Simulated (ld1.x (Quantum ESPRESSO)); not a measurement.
## Np (Z = 93): what ld1.x (Quantum ESPRESSO) 7.5 does with a changed input

Command:

```bash
ld1.x < Np.in > Np.out
```

Input:

```
&input
   title='Np', zed=93., rel=1, dft='GGA', iswitch=3,
   config='[Rn] 5f4 6d1 7s1 7p1',
   nld=4, rlderiv=4.45, eminld=-2.0, emaxld=5.0, deld=0.02
 /
 &inputp
   pseudotype=2, tm=.true., lloc=-1, rcloc=4.05,
   nlcc=.false.,
   file_pseudopw='Np.UPF', file_wfcaegen='ae.wfc', file_wfcncgen='nc.wfc', file_beta='beta', file_chi='chi'
 /
4
7S  1  0   1.00   0.00  3.55  3.55  0.0
7P  2  1   1.00   0.00  4.10  4.10  0.0
6D  3  2   1.00   0.00  2.95  2.95  0.0
5F  4  3   4.00   0.00  1.80  1.80  0.0
 &test
   configts(1)='5f4 6d1 7s1 7p1'
 /
```

Output:

```
Program LD1 v.7.5

 %%%%%%%%%%%%%%%%%%%%%%%%%%%%%%%%%%%%%%%%%%%%%%%%%%%%%%%%%%%%%%%%%%%%%%%%%%%%%%
     Error in routine set_dft_from_name (1):
     GGA: unrecognized dft
 %%%%%%%%%%%%%%%%%%%%%%%%%%%%%%%%%%%%%%%%%%%%%%%%%%%%%%%%%%%%%%%%%%%%%%%%%%%%%%

     stopping ...
```

Task: This input was made by a single change from one that runs to its end. What was changed?

Result: The change: functional typed as GGA. The program refuses the input: "set_dft_from_name: GGA: unrecognized dft".
